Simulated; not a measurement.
Problem. The darmstadtium ion Ds39+, 71 electrons, occupied as [Kr] 4d10 4f14 5s1 5p6 5d(3/2: 4, 5/2: 0) (not the ground configuration). Method: Dirac Kohn-Sham, relativistic LDA (MacDonald-Vosko exchange, VWN5 correlation), spin-unpolarised, spherical densities, finite nucleus; Fermi nuclear charge, rms radius 6.05 fm (estimated from 0.836 A^(1/3) + 0.57 fm); computed with a radial shooting solver on a logarithmic mesh with Libxc functionals.

Spin-orbit splittings of the eigenvalues, e(l+1/2) - e(l-1/2), with zeta = 2 splitting/(2l+1) and mean radii in bohr:

| shell | occ. | splitting (eV) | zeta (eV) | <r> j=l-1/2 | <r> j=l+1/2 |
|---|---|---|---|---|---|
| 2p | 6 | 9594 | 6396 | 0.03278 | 0.04572 |
| 3p | 6 | 2321 | 1547 | 0.1025 | 0.1254 |
| 3d | 10 | 410.0 | 164.0 | 0.1069 | 0.1132 |
| 4p | 6 | 669.9 | 446.6 | 0.2315 | 0.2726 |
| 4d | 10 | ? | ? | 0.2630 | 0.2739 |
| 4f | 14 | 33.81 | 9.660 | 0.2514 | 0.2564 |
| 5p | 6 | 223.4 | 148.9 | 0.4525 | 0.5145 |
| 5d | 4 | 37.72 | 15.09 | 0.5248 | 0.5401 |

Estimate the 4d splitting.

Solution. 112.7 eV (zeta = 45.10 eV).

Time and hardware: the run behind this took 0.1 s of wall time on one thread (processor not recorded).
